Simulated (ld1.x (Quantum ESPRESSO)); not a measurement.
Pseudopotential generation for europium (Eu): ultrasoft, BLYP, non-relativistic.

ld1.x (Quantum ESPRESSO) 7.5 was run on this input:

```
&input
   title='Eu', zed=63., rel=0, dft='BLYP', iswitch=3,
   config='[Xe] 4f7 5d0 6s2 6p0',
   nld=4, rlderiv=3.30, eminld=-5.0, emaxld=5.0, deld=0.02
 /
 &inputp
   pseudotype=3, tm=.true., lloc=-1, rcloc=2.75,
   nlcc=.false.,
   which_augfun='PSQ', rmatch_augfun=0.85,
   file_pseudopw='Eu.UPF', file_wfcaegen='ae.wfc', file_wfcncgen='nc.wfc', file_beta='beta', file_chi='chi', file_wfcusgen='us.wfc'
 /
8
5S  1  0   2.00   0.00  2.20  2.80  0.0
6S  2  0   2.00   0.00  2.20  2.80  0.0
5P  2  1   6.00   0.00  2.40  3.05  0.0
6P  3  1   0.00   0.00  2.40  3.05  0.0
5D  3  2   0.00   0.00  2.55  2.80  0.0
5D  3  2   0.00   0.30  2.55  2.80  0.0
4F  4  3   7.00   0.00  0.95  1.25  0.0
4F  4  3   0.00   0.85  0.95  1.25  0.0
 &test
   configts(1)='4f7 5s2 5p6 5d0 6s2 6p0'
 /
```

Command:

```bash
ld1.x < Eu.in > Eu.out
```

Output (shortened: banner, matrices, multipoles, cross overlaps and the repeated all-electron block are left out):

```
Program LD1 v.7.5
     --------------------------- All-electron run ----------------------------

     Eu

     atomic number is 63.00
     dft =BLYP   lsd =0 sic =0 latt =0  beta=0.20 tr2=1.0E-14
     Exchange-correlation= BLYP
                           (   1   3   1   3   0   0   0)
     mesh =1261 r(mesh) = 100.16965 a.u. xmin = -7.00 dx = 0.01250
     1 Ry =  13.60569312 eV

     n l     nl                  e(Ry)          e(Ha)          e(eV)
     1 0     1S 1( 2.00)     -3347.9653     -1673.9827    -45551.3890
     2 0     2S 1( 2.00)      -530.8217      -265.4108     -7222.1968
     2 1     2P 1( 6.00)      -504.5887      -252.2943     -6865.2786
     3 0     3S 1( 2.00)      -116.2217       -58.1109     -1581.2773
     3 1     3P 1( 6.00)      -104.5953       -52.2977     -1423.0919
     4 0     4S 1( 2.00)       -22.5694       -11.2847      -307.0724
     4 1     4P 1( 6.00)       -18.0615        -9.0308      -245.7399
     3 2     3D 1(10.00)       -82.9246       -41.4623     -1128.2471
     5 0     5S 1( 2.00)        -2.8611        -1.4305       -38.9272
     5 1     5P 1( 6.00)        -1.6797        -0.8398       -22.8534
     4 2     4D 1(10.00)       -10.0492        -5.0246      -136.7264
     4 3     4F 1( 7.00)        -0.4302        -0.2151        -5.8531
     5 2     5D 1( 0.00)        -0.1507        -0.0754        -2.0506
     6 0     6S 1( 2.00)        -0.2393        -0.1196        -3.2557
     6 1     6P 1( 0.00)        -0.0863        -0.0431        -1.1737

     final scf error:  9.8E-15 reached in  37 iterations

     Etot =  -20853.734032 Ry,  -10426.867016 Ha, -283729.505706 eV

     Ekin =   20848.164303 Ry,   10424.082152 Ha,  283653.725687 eV
     Encl =  -49483.116825 Ry,  -24741.558413 Ha, -673252.102294 eV
     Eh   =    8248.433059 Ry,    4124.216530 Ha,  112225.648953 eV
     Exc  =    -467.214569 Ry,    -233.607285 Ha,   -6356.778052 eV

     normalization and overlap integrals

     s(1S/1S) =  1.000000  <r> =   0.0241  <r2> =    0.0008  r(max) =   0.0159
     s(2S/2S) =  1.000000  <r> =   0.1026  <r2> =    0.0124  r(max) =   0.0880
     s(2P/2P) =  1.000000  <r> =   0.0871  <r2> =    0.0092  r(max) =   0.0685
     s(3S/3S) =  1.000000  <r> =   0.2655  <r2> =    0.0803  r(max) =   0.2452
     s(3P/3P) =  1.000000  <r> =   0.2552  <r2> =    0.0753  r(max) =   0.2304
     s(4S/4S) =  1.000000  <r> =   0.6004  <r2> =    0.4066  r(max) =   0.5595
     s(4P/4P) =  1.000000  <r> =   0.6155  <r2> =    0.4305  r(max) =   0.5666
     s(3D/3D) =  1.000000  <r> =   0.2269  <r2> =    0.0604  r(max) =   0.1839
     s(5S/5S) =  1.000000  <r> =   1.4748  <r2> =    2.4499  r(max) =   1.3091
     s(5P/5P) =  1.000000  <r> =   1.6764  <r2> =    3.2011  r(max) =   1.4468
     s(4D/4D) =  1.000000  <r> =   0.6545  <r2> =    0.4970  r(max) =   0.5737
     s(4F/4F) =  1.000000  <r> =   0.9141  <r2> =    1.1287  r(max) =   0.5809
     s(5D/5D) =  1.000000  <r> =   3.1158  <r2> =   12.1694  r(max) =   2.1051
     s(6S/6S) =  1.000000  <r> =   4.4983  <r2> =   23.0445  r(max) =   3.7881
     s(6P/6P) =  1.000000  <r> =   6.1749  <r2> =   44.1509  r(max) =   5.0499

     ------------------------ End of All-electron run ------------------------

     --------------------- Generating US pseudopotential ---------------------

      Generating local potential from pseudized AE potential:
      Matching radius rcloc =   2.7500

      Local pseudo, rcloc= 2.737 Estimated cut-off energy=     3.30 Ry
      Wfc-us  5S rcutus= 2.806  Estimated cut-off energy=     7.28 Ry
      Wfc-us  6S rcutus= 2.806  Estimated cut-off energy=    14.87 Ry
      Wfc-us  5P rcutus= 3.025  Estimated cut-off energy=     9.53 Ry
      Wfc-us  6P rcutus= 3.025  Estimated cut-off energy=    17.89 Ry
      Wfc-us  5D rcutus= 2.806  Estimated cut-off energy=    14.40 Ry
      Wfc-us  5D rcutus= 2.806  Estimated cut-off energy=    16.24 Ry
      Wfc-us  4F rcutus= 1.261  Estimated cut-off energy=    99.48 Ry
      Wfc-us  4F rcutus= 1.261  Estimated cut-off energy=   120.64 Ry

     Q pseudized with Bessel functions
     Expected ecutrho=     917.8844 due to l1=  1   l2=  3

     ------------------- End of pseudopotential generation -------------------

     Computing logarithmic derivative in   3.28096
     Message from routine run_pseudo:
     Warning: convergence not achieved
     Computing logarithmic derivative in   3.28096
     Computing the partial wave expansion
     R is outside the sphere for l=    0 j= 0.00
     R is outside the sphere for l=    0 j= 0.00
     R is outside the sphere for l=    1 j= 0.00
     R is outside the sphere for l=    1 j= 0.00
     R is outside the sphere for l=    2 j= 0.00
     R is outside the sphere for l=    2 j= 0.00
     R is outside the sphere for l=    3 j= 0.00
     R is outside the sphere for l=    3 j= 0.00

     ---------------------- Testing the pseudopotential ----------------------

     Eu

     atomic number is 63.00   valence charge is 17.00
     dft =BLYP   lsd =0 sic =0 latt =0  beta=0.20 tr2=1.0E-14
     mesh =1261 r(mesh) = 100.16965 xmin = -7.00 dx = 0.01250

     n l     nl             e AE (Ry)        e PS (Ry)    De AE-PS (Ry)
     4 3     4F   1( 7.00)       -0.43019       -0.43019       -0.00000
     1 0     5S   1( 2.00)       -2.86110       -2.86110       -0.00000
     2 1     5P   1( 6.00)       -1.67969       -1.67969       -0.00000
     3 2     5D   1( 0.00)       -0.15072       -0.15072       -0.00000
     2 0     6S   1( 2.00)       -0.23929       -0.23929       -0.00000
     3 1     6P   1( 0.00)       -0.08627       -0.08627       -0.00000

     eps = 1.3E-10  iter =201

     Etot =  -20853.734032 Ry,  -10426.867016 Ha, -283729.505706 eV
     Etotps =  -189.497819 Ry,     -94.748909 Ha,   -2578.249167 eV

     Ekin =      67.435924 Ry,      33.717962 Ha,     917.512491 eV
     Encl =    -384.410931 Ry,    -192.205465 Ha,   -5230.177159 eV
     Ehrt =     176.411260 Ry,      88.205630 Ha,    2400.197468 eV
     Ecxc =     -20.834629 Ry,     -10.417315 Ha,    -283.469571 eV
     Epseu=     -28.099443 Ry,     -14.049721 Ha,    -382.312397 eV

     ---------------------- End of pseudopotential test ----------------------
```

The ghost test of this file was not conclusive. Its overlap operator is not positive definite in a basis up to 400 Ry (lowest eigenvalue s -0.05, p -0.09), so the file is unfit for use: the generalised eigenproblem breaks down once the basis is large enough, and its test numbers describe a broken file.

Generation and configuration tests took about 3.1 s on one core of a shared server CPU.

Transferability test of the new file with ld1.x, input:

```
&input
   title='Eu', zed=63., rel=0, dft='BLYP', iswitch=2,
   config='[Xe] 4f7 5d0 6s2 6p0'
 /
 &test
   file_pseudo='Eu.UPF', nconf=8,
   configts(1)='4f7 5s2 5p6 5d0 6s2 6p0',
   configts(2)='4f7 5s2 5p6 5d0 6s1 6p0',
   configts(3)='4f7 5s2 5p6 5d0 6s0 6p0',
   configts(4)='4f6 5s2 5p6 5d0 6s0 6p0',
   configts(5)='4f7 5s2 5p6 5d0 6s0 6p1',
   configts(6)='4f7 5s2 5p5 5d0 6s2 6p0',
   configts(7)='4f7 5s2 5p6 5d0 6s0 6p2',
   configts(8)='4f6 5s2 5p6 5d1 6s2 6p0'
 /
```

```bash
ld1.x < Eu.test.in > Eu.test.out
```

Pseudopotential blocks of its output, shortened (energy terms left out; the distinct warnings before each block abridged to one line each):

```
     Warning: convergence not achieved
     ---------------------- Testing the pseudopotential ----------------------

     n l     nl             e AE (Ry)        e PS (Ry)    De AE-PS (Ry)
     4 3     4F   1( 7.00)       -0.43019       -0.43019       -0.00000
     1 0     5S   1( 2.00)       -2.86110       -2.86110       -0.00000
     2 1     5P   1( 6.00)       -1.67969       -1.67969       -0.00000
     3 2     5D   1( 0.00)       -0.15072       -0.15072        0.00000
     2 0     6S   1( 2.00)       -0.23929       -0.23929        0.00000
     3 1     6P   1( 0.00)       -0.08627       -0.08627        0.00000

     eps = 1.5E-10  iter =201

     Etot =  -20853.734032 Ry,  -10426.867016 Ha, -283729.505705 eV
     Etotps =  -189.497819 Ry,     -94.748909 Ha,   -2578.249168 eV

     ---------------------- End of pseudopotential test ----------------------

          Warning: convergence not achieved
     ---------------------- Testing the pseudopotential ----------------------

     n l     nl             e AE (Ry)        e PS (Ry)    De AE-PS (Ry)
     4 3     4F   1( 7.00)       -0.87418       -0.87446        0.00028
     1 0     5S   1( 2.00)       -3.30555       -3.30502       -0.00053
     2 1     5P   1( 6.00)       -2.12199       -2.12177       -0.00022
     3 2     5D   1( 0.00)       -0.55718       -0.55705       -0.00013
     2 0     6S   1( 1.00)       -0.59111       -0.59103       -0.00008
     3 1     6P   1( 0.00)       -0.39164       -0.39208        0.00044

     eps = 3.9E-12  iter =201

     Etot =  -20853.323135 Ry,  -10426.661567 Ha, -283723.915165 eV
     Etotps =  -189.086944 Ry,     -94.543472 Ha,   -2572.658939 eV
     dEtot_ae =       0.410897 Ry
     dEtot_ps =       0.410874 Ry,   Delta E=       0.000023 Ry

     ---------------------- End of pseudopotential test ----------------------

          Warning: convergence not achieved
     ---------------------- Testing the pseudopotential ----------------------

     n l     nl             e AE (Ry)        e PS (Ry)    De AE-PS (Ry)
     4 3     4F   1( 7.00)       -1.39619       -1.39642        0.00022
     1 0     5S   1( 2.00)       -3.82719       -3.82551       -0.00168
     2 1     5P   1( 6.00)       -2.63910       -2.63836       -0.00074
     3 2     5D   1( 0.00)       -1.02905       -1.02849       -0.00056
     2 0     6S   1( 0.00)       -0.98063       -0.98015       -0.00048
     3 1     6P   1( 0.00)       -0.72985       -0.73429        0.00444

     eps = 5.9E-13  iter =201

     Etot =  -20852.538294 Ry,  -10426.269147 Ha, -283713.236868 eV
     Etotps =  -188.302332 Ry,     -94.151166 Ha,   -2561.983737 eV
     dEtot_ae =       1.195738 Ry
     dEtot_ps =       1.195487 Ry,   Delta E=       0.000250 Ry

     ---------------------- End of pseudopotential test ----------------------
```

The test run then stopped with an error in chargeps: “negative rho”.
